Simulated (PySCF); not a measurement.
Radial density of Po (polonium, neutral)

BHandHLYP, [Xe] 4f14 5d10 6s2 6p4, high-spin 3P determinant. Calculation: PySCF 2.14, in aug-cc-pVTZ-PP with ECP60MDF; scalar relativity through the core potential. This is the valence pseudo-density: the core potential removes the inner electrons and smooths the orbitals near the nucleus.

```json
{"r (bohr)": "0.00563", "4πr²ρ (e/bohr)": "2.559e-05", "4πr²(ρα − ρβ)": "0.0000"}
{"r (bohr)": "0.00948", "4πr²ρ (e/bohr)": "6.544e-05", "4πr²(ρα − ρβ)": "0.0000"}
{"r (bohr)": "0.0159", "4πr²ρ (e/bohr)": "0.0001437", "4πr²(ρα − ρβ)": "0.0000"}
{"r (bohr)": "0.0268", "4πr²ρ (e/bohr)": "0.0002430", "4πr²(ρα − ρβ)": "0.0000"}
{"r (bohr)": "0.0451", "4πr²ρ (e/bohr)": "0.0003374", "4πr²(ρα − ρβ)": "0.0000"}
{"r (bohr)": "0.0758", "4πr²ρ (e/bohr)": "0.0004377", "4πr²(ρα − ρβ)": "0.0000"}
{"r (bohr)": "0.128", "4πr²ρ (e/bohr)": "0.001813", "4πr²(ρα − ρβ)": "0.0000"}
{"r (bohr)": "0.215", "4πr²ρ (e/bohr)": "0.02321", "4πr²(ρα − ρβ)": "0.0002"}
{"r (bohr)": "0.361", "4πr²ρ (e/bohr)": "0.6745", "4πr²(ρα − ρβ)": "0.0079"}
{"r (bohr)": "0.607", "4πr²ρ (e/bohr)": "12.51", "4πr²(ρα − ρβ)": "0.1394"}
{"r (bohr)": "1.02", "4πr²ρ (e/bohr)": "20.35", "4πr²(ρα − ρβ)": "-0.0258"}
{"r (bohr)": "1.72", "4πr²ρ (e/bohr)": "6.067", "4πr²(ρα − ρβ)": "0.6409"}
{"r (bohr)": "2.89", "4πr²ρ (e/bohr)": "2.029", "4πr²(ρα − ρβ)": "0.7658"}
{"r (bohr)": "4.86", "4πr²ρ (e/bohr)": "0.2357", "4πr²(ρα − ρβ)": "0.0955"}
{"r (bohr)": "8.17", "4πr²ρ (e/bohr)": "0.003786", "4πr²(ρα − ρβ)": "0.0008"}
```

Energies and moments cover only the electrons outside the core potential. Spin-orbit coupling is strong in this species (close to jj coupling), so the high-spin LS determinant is a model state, not a physical level.

(1) Where is the radial spin density 4πr²(ρα − ρβ) most negative, and why is it negative at all?

Results:

(1) Around r = 1.02 bohr, down to -0.0258 e/bohr: exchange with the open shell polarises the paired shells in an unrestricted calculation.
